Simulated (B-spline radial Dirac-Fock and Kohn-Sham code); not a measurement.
## Cross section and asymmetry of the 7s subshell of Rf²⁺

System: Rf²⁺ in the configuration [Rn] 5f14 7s2 (predicted ground configuration). The computed 7s threshold is 22.14 eV; without correlation, outer thresholds are uncertain by 1 to 2 eV.

Input file task.json (cfg lists n, l and occupation; rrms is the nuclear radius in fm):

```json
{"items": [{
  "Z": 104,
  "q": 2,
  "cfg": [[1, 0, 2], [2, 0, 2], [2, 1, 6], [3, 0, 2], [3, 1, 6], [3, 2, 10], [4, 0, 2], [4, 1, 6], [4, 2, 10], [4, 3, 14], [5, 0, 2], [5, 1, 6], [5, 2, 10], [5, 3, 14], [6, 0, 2], [6, 1, 6], [7, 0, 2]],
  "A": 267,
  "rrms": 5.9532,
  "do": ["binding", "quiet", "photo", "scan"],
  "hv": [37.0, 56.3, 73.5, 124.0, 202.0, 299.0, 308.0, 667.0, 775.0, 1080.0, 1340.0, 2900.0, 3990.0, 4620.0, 5020.0, 6050.0, 9460.0, 9820.0, 12100.0, 12200.0, 23800.0, 24300.0, 25300.0, 110000.0]
}]}
```

Run with: `python xray_run.py task.json out`

Level of theory: the independent-particle Dirac-Slater model, thresholds from Dirac-Fock; a radial B-spline solver. Interchannel coupling and autoionising resonances are not included, so magnitudes near threshold are approximate.

| kinetic energy (eV) | σ (Mb) | β |
| --- | --- | --- |
| 1.5 | 0.596 | 0.34 |
| 1.9 | 0.572 | 0.32 |
| 2.3 | 0.543 | 0.29 |
| 2.9 | 0.511 | 0.27 |
| 3.7 | 0.474 | 0.23 |
| 4.6 | 0.433 | 0.19 |
| 5.7 | 0.390 | 0.14 |
| 7.2 | 0.343 | 0.08 |
| 9.0 | 0.297 | 0.02 |
| 11.2 | 0.251 | -0.06 |
| 14.0 | 0.207 | -0.17 |
| 17.5 | 0.158 | -0.35 |
| 21.9 | 0.123 | -0.38 |
| 27.4 | 0.0989 | -0.44 |
| 34.2 | 0.0758 | -0.55 |
| 42.8 | 0.0564 | -0.67 |
| 53.5 | 0.0413 | -0.75 |
| 66.9 | 0.0300 | -0.76 |
| 83.7 | 0.0217 | -0.72 |
| 104.7 | 0.0156 | -0.64 |
| 130.9 | 0.0112 | -0.55 |
| 163.6 | 0.00823 | -0.42 |
| 204.6 | 0.00611 | -0.24 |
| 255.8 | 0.00449 | -0.05 |
| 319.9 | 0.00331 | 0.13 |
| 400.0 | 0.00244 | 0.32 |

The cross section shows no minimum in this range. It is largest at the lowest energy, 0.596 Mb. β ranges from -0.76 (at 66.9 eV) to 0.34.

Run: 12 s of CPU time on 1 thread of Neoverse-N1 (shared host), peak memory 0.48 GiB.
